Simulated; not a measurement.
Results of a calculation; reference values are marked as such.
Species: the astatine ion At16+. Configuration: [Xe] 4f14 5d1. Level of theory: Dirac Kohn-Sham, B86b exchange with PBE correlation, spin-unpolarised, spherical densities, finite nucleus; open shells are shared between the two j in proportion to 2j + 1; Fermi nuclear charge, rms radius 5.5391 fm (a radial shooting solver on a logarithmic mesh with Libxc functionals).

Unscreened Slater integrals over Kohn-Sham orbitals (cm^-1). Large and small components are both included.

| integral | value |
|---|---|
| F0(5d5/2,5d5/2) | 208770 |
| F2(5d5/2,5d5/2) | 112030 |
| F4(5d5/2,5d5/2) | 77212 |
| F0(5d5/2,5d3/2) | 210780 |
| F2(5d5/2,5d3/2) | 113010 |
| G2(5d5/2,5d3/2) | 112770 |
| G4(5d5/2,5d3/2) | 77720 |
| F0(5d5/2,5p3/2) | 219360 |
| F2(5d5/2,5p3/2) | 116810 |
| G1(5d5/2,5p3/2) | 146660 |
| G3(5d5/2,5p3/2) | 93402 |
| F0(5d5/2,5p1/2) | 225970 |
| G3(5d5/2,5p1/2) | 88177 |
| F0(5d3/2,5d3/2) | 212880 |
| F2(5d3/2,5d3/2) | 114180 |
| F0(5d3/2,5p3/2) | 221840 |
| F2(5d3/2,5p3/2) | 118670 |
| G1(5d3/2,5p3/2) | 150040 |
| G3(5d3/2,5p3/2) | 95607 |
| F0(5d3/2,5p1/2) | 228800 |
| G1(5d3/2,5p1/2) | 144410 |
| F0(5p3/2,5p3/2) | 232450 |
| F2(5p3/2,5p3/2) | 126280 |
| F0(5p3/2,5p1/2) | 240880 |
| G2(5p3/2,5p1/2) | 126230 |
| F0(5p1/2,5p1/2) | 250900 |

Run time: the run behind this took 0.18 s of wall time on one thread of Intel Xeon Platinum 8488C. The host was shared with other jobs, which can slow a run.
